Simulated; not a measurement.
Reactions of AlClH₃N, SMILES `[NH2][AlH][Cl]`.

Isolated molecules relaxed with PBE0-D4/def2-TZVP; ΔE leaves out vibrations. CCSD(T)/CBS is the MP2 limit (def2-TZVPP, def2-QZVPP) plus CCSD(T) − MP2 in def2-TZVPP, frozen cores. This one scheme is used for every species, atoms too. DFT in def2-TZVPP. No spin–orbit coupling; open shells (•) take unrestricted orbitals. Spin–orbit coupling would lower the free atoms: a little for Al, Cl. Bonds to Ga, Se are less sure, by a few kJ/mol each and by 10 to 20 or more in all where they break to atoms, as the def2 sets lack core-valence functions. Scalar relativity is left out up to krypton. One conformer a species, not always the lowest. Close contacts that the SMILES don't draw, and that count in the energies: Cl···B 2.14 Å in `S[SiH2]BCCl`; H···B 1.32 Å in `CB[BH][AlH][NH2]`.

| reaction | CCSD(T)/CBS(def2) (eV) |
| --- | --- |
| `[NH2][AlH][Cl]` + `CCCC(C)(C)C` → `CC(C)(C)[CH2][AlH][Cl]` + `CCN` | ? |
| `[NH2][AlH][Cl]` + `[SiH3][SiH]1[SiH2]S1` → `[NH2][AlH][SiH]1[SiH2]S1` + `[SiH3]Cl` | 0.63 |
| `[NH2][AlH][Cl]` + `S[SiH2]BCCl` → `[NH2][AlH][SiH2]S` + `ClBCCl` | 0.72 |
| `[NH2][AlH][Cl]` + `C#[C][Ga]([F])[Cl]` → `C#[C][AlH][NH2]` + `[F][Ga]([Cl])[Cl]` | 0.37 |
| `[NH2][AlH][Cl]` + `CC(C)N` → `CC(C)[NH][AlH][Cl]` + NH₃ | 0.00 |
| `[NH2][AlH][Cl]` → Al• + Cl• + 3 H• + N• | 19.83 |
| `[NH2][AlH][Cl]` + CH₃SH → `C[S][AlH][Cl]` + NH₃ | ? |
| `[NH2][AlH][Cl]` + `BBC` → `CB[BH][AlH][NH2]` + HCl | ? |
| `[NH2][AlH][Cl]` + `N[SiH3]` → `[SiH3][NH][AlH][Cl]` + NH₃ | -0.11 |
| `[NH2][AlH][Cl]` + `CC=[Se]` → `[NH2][AlH][CH2]C=[Se]` + HCl | 1.54 |

Problem. Fill in the missing values. (Estimate.)

Solution. The calculation gave: `[NH2][AlH][Cl]` + `CCCC(C)(C)C` → `CC(C)(C)[CH2][AlH][Cl]` + `CCN`: +1.45 eV; `[NH2][AlH][Cl]` + CH₃SH → `C[S][AlH][Cl]` + NH₃: -0.14 eV; `[NH2][AlH][Cl]` + `BBC` → `CB[BH][AlH][NH2]` + HCl: +1.28 eV.

Largest T1 diagnostic: 0.018, for Al•.

Wall times of runs on species here (2 to 23 atoms): PBE0-D4/def2-TZVPP single point (25 runs), 0.2 to 14 s each on 2 to 4 threads, plus one NVIDIA H100 GPU for 3 of the runs; PBE0-D4/def2-TZVP vibrational analysis (20 runs), 1.5 s to 6.6 min each on 2 to 4 threads. They ran on various AMD EPYC, Arm Neoverse and Intel Xeon processors (where recorded). Some hosts and some GPUs were shared, and the program was a development build.
